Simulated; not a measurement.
The gradient vanishes at this geometry of W(O)2(OH).

```xyz
5

W      0.2831     0.4913     0.3401
O      1.9132     0.5183    -0.1572
O     -0.5077     1.9171    -0.1571
O     -0.6509    -1.1243     0.2626
H     -1.0377    -1.8024    -0.2884
```
Charge 0, spin multiplicity 2.

Task: A frequency calculation with PBE0/def2-TZVP with def2 ECPs, unrestricted follows. What does it show?

Result: First-order saddle, 252i cm⁻¹. Modes (cm⁻¹): 252i, 135, 219, 334, 485, 761 (the lowest ones). The lowest imaginary mode moves mainly H5. Stepping along it and relaxing lowers the energy by 0.65 kcal/mol: the bonds are kept, in a shape that is pyramidal, angles summing to 350° (that point against this one: sorted bond angles differing by up to 14°; H–O–W–O torsions 2/140° against 69/70°), and the point group is then C1 (minimum). At the final point <S²> = 0.76. Spin–orbit coupling is left out, which matters for heavy atoms. The multiplicity was held at 2, as expected for d¹ W(V); other spin states were not compared.
